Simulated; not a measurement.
Reactions of F$_{2}$GeH$_{4}$OSi, SMILES `F[SiH](F)[O][GeH3]`.

Computed with an electronic-structure code on PBE0-D4/def2-TZVP structures; ΔE is electronic, products minus reactants. CCSD(T)/CBS is the MP2 limit (def2-TZVPP, def2-QZVPP) plus CCSD(T) − MP2 in def2-TZVPP, frozen cores. This one scheme is used for every species. Functionals use def2-TZVPP. For Ge outer-core shells are correlated without core-valence functions, which leaves a few kJ/mol of doubt a bond. Scalar relativity is left out up to krypton. One conformer a species, not always the lowest.

```json
{"reaction": "`F[SiH](F)[O][GeH3]` + `F[SiH]1BC1` → `F[SiH2][O][GeH3]` + `F[Si]1(F)BC1`", "CCSD(T)/CBS(def2) (kcal/mol)": "5.5"}
{"reaction": "`F[SiH](F)[O][GeH3]` + `[SiH3][O][ZnH]` → `F[SiH](F)O[SiH3]` + `[ZnH][O][GeH3]`", "CCSD(T)/CBS(def2) (kcal/mol)": "3.5"}
{"reaction": "`F[SiH](F)[O][GeH3]` + H₂ → `F[SiH2]F` + `[OH][GeH3]`", "CCSD(T)/CBS(def2) (kcal/mol)": "30.5"}
{"reaction": "`F[SiH](F)[O][GeH3]` + `NBS` → `NB[S][GeH3]` + `O[SiH](F)F`", "CCSD(T)/CBS(def2) (kcal/mol)": "?"}
{"reaction": "`F[SiH](F)[O][GeH3]` + H–F → `F[SiH](F)F` + `[OH][GeH3]`", "CCSD(T)/CBS(def2) (kcal/mol)": "-2.9"}
{"reaction": "`F[SiH](F)[O][GeH3]` + `F[SiH3]` → `F[SiH2][SiH](F)F` + `[OH][GeH3]`", "CCSD(T)/CBS(def2) (kcal/mol)": "?"}
{"reaction": "`F[SiH](F)[O][GeH3]` + `CC(=O)[SiH3]` → `F[SiH](F)[SiH3]` + `CC(=O)[O][GeH3]`", "CCSD(T)/CBS(def2) (kcal/mol)": "21.7"}
{"reaction": "`F[SiH](F)[O][GeH3]` + `O[SiH2]SS` → `S[S][GeH3]` + `O[SiH2]O[SiH](F)F`", "CCSD(T)/CBS(def2) (kcal/mol)": "?"}
{"reaction": "`F[SiH](F)[O][GeH3]` + `[SiH3]N[SiH3]` → `[SiH3][N]([SiH3])[GeH3]` + `O[SiH](F)F`", "CCSD(T)/CBS(def2) (kcal/mol)": "5.8"}
{"reaction": "`F[SiH](F)[O][GeH3]` + `O[SiH](O)[Si](F)(F)F` → `F[SiH](F)[Si](F)(F)F` + `O[SiH](O)[O][GeH3]`", "CCSD(T)/CBS(def2) (kcal/mol)": "3.4"}
```

(1) Fill in the missing values. (An estimate is asked.)

Largest T1 diagnostic: 0.016, for `[SiH3][O][ZnH]`.

Answers

(1) Computed: `F[SiH](F)[O][GeH3]` + `NBS` → `NB[S][GeH3]` + `O[SiH](F)F`: -1.3 kcal/mol; `F[SiH](F)[O][GeH3]` + `F[SiH3]` → `F[SiH2][SiH](F)F` + `[OH][GeH3]`: +41.2 kcal/mol; `F[SiH](F)[O][GeH3]` + `O[SiH2]SS` → `S[S][GeH3]` + `O[SiH2]O[SiH](F)F`: -15.5 kcal/mol.

Wall-clock times of runs on species here (2 to 13 atoms): PBE0-D4/def2-TZVPP single point (28 runs), 0.05 to 11 s each on 2 to 4 threads, plus one NVIDIA H100 GPU for one of the runs; MP2/def2-QZVPP single point (20 runs), 6 to 55 s each on 2 to 4 threads, plus one NVIDIA H100 GPU for 2 of the runs; PBE0-D4/def2-TZVP relaxation (28 runs), 0.15 s to 2.6 min each on 2 to 4 threads, plus one NVIDIA H100 GPU for 2 of the runs; PBE0-D4/def2-TZVP vibrational analysis (25 runs), 0.15 s to 4 min each on 2 to 4 threads. They ran on various AMD EPYC, Arm Neoverse and Intel Xeon processors (where recorded). Some hosts and some GPUs were shared, so the times are rough. The program was a development build.
